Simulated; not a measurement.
C4H13N2Si, charge +1, singlet, geometry from GFN2-xTB (a state made from the parent by changing its charge); HF/6-31+G*.

The input:
Input:
```yaml
crystal:
  periodic: [false, false, false]
  atoms:
    - {symbol: C, position_ang: [1.61334050, -1.27671137, 0.79868427]}
    - {symbol: N, position_ang: [1.47161817, -0.05566807, 0.01608865]}
    - {symbol: C, position_ang: [2.71427400, 0.32250311, -0.64415659]}
    - {symbol: Si, position_ang: [0.04592144, 0.80795579, -0.19279041]}
    - {symbol: N, position_ang: [-1.46903040, 0.10119801, -0.02695278]}
    - {symbol: C, position_ang: [-1.76083414, -1.31833640, -0.17946683]}
    - {symbol: C, position_ang: [-2.64667289, 0.86689119, 0.36034922]}
    - {symbol: H, position_ang: [0.70457595, -1.49434475, 1.35229669]}
    - {symbol: H, position_ang: [1.85157919, -2.12169857, 0.15053243]}
    - {symbol: H, position_ang: [2.43191909, -1.15227728, 1.50896601]}
    - {symbol: H, position_ang: [3.01117216, -0.45500019, -1.34997237]}
    - {symbol: H, position_ang: [2.60504527, 1.25889054, -1.18484993]}
    - {symbol: H, position_ang: [3.50655244, 0.43519622, 0.09668697]}
    - {symbol: H, position_ang: [0.12543545, 2.20694935, -0.52661132]}
    - {symbol: H, position_ang: [-2.57925454, -1.43998717, -0.89041271]}
    - {symbol: H, position_ang: [-0.89510681, -1.85791296, -0.55239757]}
    - {symbol: H, position_ang: [-2.07163929, -1.75010541, 0.77333825]}
    - {symbol: H, position_ang: [-2.42387508, 1.92867249, 0.42424943]}
    - {symbol: H, position_ang: [-3.00706896, 0.52719303, 1.33274607]}
    - {symbol: H, position_ang: [-3.44099423, 0.71825488, -0.37191775]}
basis:
  gaussian:
    orbitals: 6-31+G_.json
hamiltonian:
  xc: hf
total_charge: 1
```
The basis file holds 6-31+G* in the JSON format of the Basis Set Exchange.

Task: What does the program print? Leave out banner, timings and long lists.

Result: 
```
Functional definition: HF
2280 factors; their error is unknown
mean field evaluation 1: about -15137.6931 eV, gradient 6.2e1 eV
mean field evaluation 2: about -15143.7256 eV, gradient 3.8e1 eV
mean field evaluation 4: about -15146.8138 eV, gradient 1.2e0 eV
mean field evaluation 8: about -15147.1522 eV, gradient 5.3e-1 eV
mean field -15147.15249323 eV, -556.6475870174 hartree, gradient 1.9e-5 eV, S^2 0.000000; 0 other end points of the search recorded, 0 dependent functions left out
reference -15147.15249323 eV, -556.6475870174 hartree; 32, 32 occupied and 131, 131 virtual orbitals, 2280 factors
Total energy: -15147.15249323 eV, -556.6475870174 hartree
```
